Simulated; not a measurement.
Results of a calculation; reference values are marked as such.
Valence configurations of Rg (all share [Rn]). Code: a radial shooting solver on a logarithmic mesh with Libxc functionals. Model: Dirac Kohn-Sham, PBEsol, spin-unpolarised, spherical densities, point nucleus; open shells fill j = l - 1/2 first. Energies are relative to 5f14 6d10 7s1; eigenvalues in eV.

\begin{tabular}{lrrrrrr}
valence & E (eV) & e(5f5/2) & e(5f7/2) & e(6d3/2) & e(6d5/2) & e(7p1/2) \\ \hline
5f14 6d10 7s1 & 0.000 & -65.336 & -59.517 & -8.174 & -5.446 & - \\
5f14 6d9 7s2 & -2.988 & -66.752 & -60.930 & -9.079 & -6.254 & - \\
5f12 6d10 7s1 7p2 & 130.49 & -83.970 & -77.852 & -14.774 & -11.234 & -4.313 \\
5f12 6d10 7p3 & 141.29 & -86.696 & -80.578 & -17.300 & -13.684 & -5.909 \\
5f14 6d9.5 7s1 7p0.5 & 1.666 & -66.705 & -60.884 & -9.227 & -6.425 & -2.851 \\
5f13 6d10 7s1 7p1 & 61.144 & -74.502 & -68.534 & -11.393 & -8.259 & -3.344 \\
5f14 6d9.5 7s1.5 & -1.535 & -66.027 & -60.207 & -8.616 & -5.840 & - \\
5f12 6d9 7s1 7p3 & 141.48 & -88.566 & -82.444 & -18.487 & -14.764 & -6.239 \\
5f12 6d9 7p4 & 153.60 & -91.031 & -84.908 & -20.704 & -16.906 & -7.576 \\
5f14 6d10 7p1 & 6.348 & -66.650 & -60.830 & -9.363 & -6.583 & -3.074 \\
\end{tabular}

A standard periodic table (an extrapolation for this element) lists [Rn] 5f14 6d10 7s1 as the ground configuration; this level of theory puts 5f14 6d9 7s2 lower, by 2.988 eV. The energies are those of spherical spin-averaged densities, not of single terms.

Cost: 10 timed runs behind this needed 0.26 to 0.28 s of wall time each (median 0.27 s), on one thread (processor not recorded).
